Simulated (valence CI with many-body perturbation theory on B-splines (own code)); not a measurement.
# E1 transitions of At IV

Computed by valence CI with perturbative core correlation (CI+MBPT): four valence electrons over a frozen Dirac-Fock core [Xe] 4f14 5d10, a basis of 11 s, 11 p, 10 d, 8 f, 5 g, 2 h functions for each j, with the one-electron correlation potential Σ1, the two-electron term Σ2, the three-electron term Σ3, Breit, model QED; selected CI, second order for the rest, scaled by the run's own slope (own B-spline code, finite nucleus).

No measured levels were compared; by estimate levels hold to about 250 cm⁻¹ or 0.2 % of their energy and the worst to 1 %, as in measured heavy ions of charge 2 to 7; those with d or f electrons hold less well. Among the levels kept, up to 390 cm⁻¹ of a level comes from second order outside the variational space, and about a tenth of that is noise between levels of different J, which matters for small intervals. The list stops below the first excitations out of the core.

Lines 151 to 200 of 493 in falling wavelength, among levels below 28.901 eV, chosen from the strongest by gf and those to the six lowest levels. Wavelengths and rates use the calculated energies, so an error of 300 cm⁻¹ moves a line at 289.9 nm by 0.87 % and its rate by three times that or more. Electric multipoles are in the length gauge, E1 and E2 with the static RPA response of the core. Weak lines are less certain than strong ones. Lines between different terms over intervals too small for the method are left out, as are lines whose strength nearly cancels. Where a level lies close to another of its J and parity, the split of strength between their lines is uncertain. The highest levels of a list are the least certain.

Levels are named by their leading jj configuration (3d3/2^4 stands for four electrons in 3d with j = 3/2), which in mixed levels can hold well under half, so a name can repeat and another be missing. Letters in brackets count levels of one name in rising energy.

```csv
λ vac (nm),Upper,Lower,A (s⁻¹),log gf,Branch %
289.9,(6s^2 6p1/2 8s) J=1,(6s^2 6p1/2 7p3/2) J=2,2.35e+08,-0.05,7.4
288.7,(5f7/2 6s^2 6p3/2) J=3,(6s^2 6p3/2 7s) J=2,1.22e+07,-0.97,3.5
288.2,(6s^2 6p3/2 7p3/2) J=1,(6s^2 6p3/2 6d3/2) J=2,7.95e+06,-1.53,1.1
287.5,(5f5/2 6s^2 6p1/2) J=3,(6s^2 6p1/2 6d5/2) J=3,8.44e+06,-1.14,2.9
286.7,(6s^2 6p3/2 7p1/2) J=1,(6s^2 6p3/2 6d5/2) J=2,2.91e+07,-0.97,4.9
286.2,(5f5/2 6s^2 6p3/2) J=3,(6s^2 6p3/2 6d5/2) J=4,1.81e+06,-1.81,0.6
283.9,(5f5/2 6s^2 6p3/2) J=1,(6s^2 6p3/2 6d3/2) J=2,2.42e+06,-2.06,0.4
283.6,(6s^2 6p1/2 7p1/2) J=1,(6s^2 6p1/2 6d3/2) J=2,2.74e+08,0.00,53.7
282.1,(5f5/2 6s^2 6p3/2) J=2,(6s^2 6p3/2 6d3/2) J=3,1.25e+07,-1.13,3.8
281.9,(6s^2 6p3/2 7p1/2) J=2,(6s^2 6p3/2 6d5/2) J=2,2.10e+07,-0.90,3.8
281.1,(6s^2 6p3/2 7p3/2) J=2,(6s^2 6p3/2 6d3/2) J=1,4.11e+06,-1.61,0.5
280.8,(5f5/2 6s^2 6p3/2) J=3,(6s^2 6p3/2 6d5/2) J=2,3.59e+07,-0.53,11.9
279.2,(6s^2 6p1/2 8s) J=0,(6s^2 6p1/2 7p3/2) J=1,5.56e+08,-0.19,21.4
277.5,(6s 6p3/2^3) J=1,(6s^2 6p1/2 7p1/2) J=0,5.73e+06,-1.70,0.0
277.0,(6s^2 6p1/2 7d3/2) J=2,(6s^2 6p1/2 7p3/2) J=2,7.64e+07,-0.36,5.2
276.4,(6s^2 6p1/2 8s) J=1,(6s^2 6p1/2 7p3/2) J=1,9.59e+07,-0.48,3.0
276.4,(6s^2 6p1/2 7p1/2) J=1,(6s 6p1/2 6p3/2^2) J=2 [a],1.88e+06,-2.19,0.4
275.4,(6s^2 6p3/2 7p3/2) J=2,(6s^2 6p3/2 6d3/2) J=2,1.90e+06,-1.97,0.3
275.1,(5f5/2 6s^2 6p3/2) J=2,(6s^2 6p3/2 7s) J=2,3.05e+06,-1.76,0.9
274.2,(5f7/2 6s^2 6p3/2) J=4,(6s^2 6p3/2 6d5/2) J=4,4.05e+07,-0.39,14.1
273.7,(6s^2 6p3/2 7p1/2) J=1,(6s 6p1/2 6p3/2^2) J=1 [b],6.31e+06,-1.67,1.1
273.5,(5f7/2 6s^2 6p3/2) J=5,(6s^2 6p3/2 6d5/2) J=4,2.25e+08,0.44,100.0
272.6,(6s^2 6p1/2 8p1/2) J=1,(6s^2 6p3/2 6d5/2) J=1,4.42e+05,-2.83,0.1
272.5,(5f5/2 6s^2 6p3/2) J=2,(6s^2 6p3/2 7s) J=1,2.88e+06,-1.80,0.9
271.1,(5f5/2 6s^2 6p1/2) J=2,(6s^2 6p1/2 7s) J=1,1.69e+08,-0.03,34.5
270.1,(6s^2 6p3/2 7p3/2) J=3,(6s^2 6p3/2 6d3/2) J=3,2.98e+07,-0.64,3.3
269.4,(6s^2 6p3/2 7p1/2) J=2,(6s 6p1/2 6p3/2^2) J=1 [b],2.87e+06,-1.81,0.5
268.4,(6s^2 6p1/2 8s) J=1,(5f5/2 6s^2 6p1/2) J=2,2.08e+08,-0.17,6.5
264.7,(6s^2 6p1/2 7d3/2) J=2,(6s^2 6p1/2 7p3/2) J=1,1.99e+07,-0.98,1.3
264.3,(5f7/2 6s^2 6p1/2) J=3,(6s^2 6p1/2 6d5/2) J=3,5.34e+06,-1.41,1.7
263.6,(6s^2 6p3/2 7p3/2) J=3,(6s^2 6p3/2 7s) J=2,4.14e+08,0.48,46.5
263.3,(6s^2 6p1/2 7p3/2) J=1,(6s^2 6p1/2 7s) J=1,1.51e+08,-0.33,16.5
261.5,(6s^2 6p3/2 7p3/2) J=1,(6s^2 6p3/2 7s) J=2,2.02e+08,-0.21,27.4
260.2,(6s^2 6p1/2 7d3/2) J=1,(6s^2 6p1/2 7p3/2) J=2,7.92e+06,-1.62,0.2
259.8,(6s^2 6p1/2 7d5/2) J=2,(6s^2 6p1/2 7p3/2) J=2,6.17e+07,-0.51,2.7
259.1,(6s^2 6p3/2 7p3/2) J=1,(6s^2 6p3/2 7s) J=1,1.73e+08,-0.28,23.4
258.4,(6s^2 6p1/2 7p3/2) J=1,(6s^2 6p1/2 7s) J=0,3.18e+08,-0.02,34.6
258.0,(5f5/2 6s^2 6p3/2) J=1,(6s^2 6p3/2 7s) J=2,6.72e+07,-0.70,12.4
257.8,(5f7/2 6s^2 6p3/2) J=3,(6s^2 6p3/2 6d5/2) J=4,1.41e+07,-1.01,4.0
257.7,(6s^2 6p1/2 7d5/2) J=3,(6s^2 6p1/2 7p3/2) J=2,3.92e+08,0.44,17.4
257.3,(6s^2 6p1/2 7d3/2) J=2,(5f5/2 6s^2 6p1/2) J=2,2.83e+07,-0.85,1.9
256.8,(5f7/2 6s^2 6p3/2) J=2,(6s^2 6p3/2 6d3/2) J=1,3.73e+06,-1.73,0.7
256.8,(6s^2 6p3/2 7p3/2) J=2,(6s^2 6p3/2 6d3/2) J=3,3.08e+06,-1.82,0.4
255.8,(5f7/2 6s^2 6p1/2) J=4,(6s^2 6p1/2 6d5/2) J=3,2.05e+08,0.26,84.7
255.7,(5f5/2 6s^2 6p3/2) J=1,(6s^2 6p3/2 7s) J=1,4.93e+07,-0.84,9.1
254.9,(5f5/2 6s^2 6p1/2) J=2,(6s^2 6p1/2 6d5/2) J=3,1.21e+08,-0.23,24.7
253.5,(5f7/2 6s^2 6p3/2) J=3,(6s^2 6p3/2 6d5/2) J=2,1.27e+08,-0.07,36.0
252.2,(6s^2 6p1/2 7p3/2) J=2,(6s^2 6p1/2 7s) J=1,2.91e+08,0.14,38.9
252.1,(5f7/2 6s^2 6p3/2) J=2,(6s^2 6p3/2 6d3/2) J=2,3.68e+05,-2.76,0.1
250.9,(6s^2 6p3/2 7p3/2) J=2,(6s^2 6p3/2 7s) J=2,1.50e+08,-0.15,19.9
```

Q: How does gf follow from A for the line at 263.6 nm?

A: gf = 1.4992 × (2J+1)_upper × A / σ², with σ = 37940 cm⁻¹ and 2J+1 = 7: gf = 3.02.

The run behind this took 4.4 min of wall time on one thread of Intel Xeon at 2.3 GHz. The host was shared, so the time is rough.
